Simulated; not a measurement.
The mendelevium ion Md10+, 91 electrons, occupied as [Rn] 5f5 (the NIST ground configuration). Method: scalar-relativistic Kohn-Sham, PBE, spin-unpolarised, spherical densities, finite nucleus; Fermi nuclear charge, rms radius 5.89 fm (estimated from 0.836 A^(1/3) + 0.57 fm); computed with a radial shooting solver on a logarithmic mesh with Libxc functionals.

Normalised radial functions P(r) = r R(r), r in bohr:

r	5p	5d
0.0006627	0.0044	0.0000
0.001013	0.0086	0.0000
0.00156	0.0169	0.0002
0.002384	0.0323	0.0005
0.003672	0.0619	0.0014
0.00561	0.1140	0.0042
0.008642	0.2020	0.0125
0.01321	0.3245	0.0351
0.02018	0.4455	0.0923
0.03108	0.4416	0.2196
0.0475	0.1287	0.4236
0.07316	-0.4532	0.5835
0.1118	-0.5730	0.3401
0.1722	0.3744	-0.4483
0.2631	0.8526	-0.7711
0.4053	-0.6216	0.3509
0.6193	-1.5338	1.3920
0.954	-0.6754	0.9080
1.458	-0.0805	0.1943
2.245	-0.0016	0.0098
3.431	0.0000	0.0001

5p: eigenvalue -478.41 eV, 3 radial nodes at r = 0.0526, 0.150, 0.351 bohr, <r> = 0.624 bohr, 90 % of the charge inside 0.883 bohr. 5d: eigenvalue -324.07 eV, 2 radial nodes at r = 0.137, 0.367 bohr, <r> = 0.707 bohr, 90 % of the charge inside 1.02 bohr.

Time and hardware: the calculation behind this needed 0.2 s of wall time on one thread (processor not recorded).
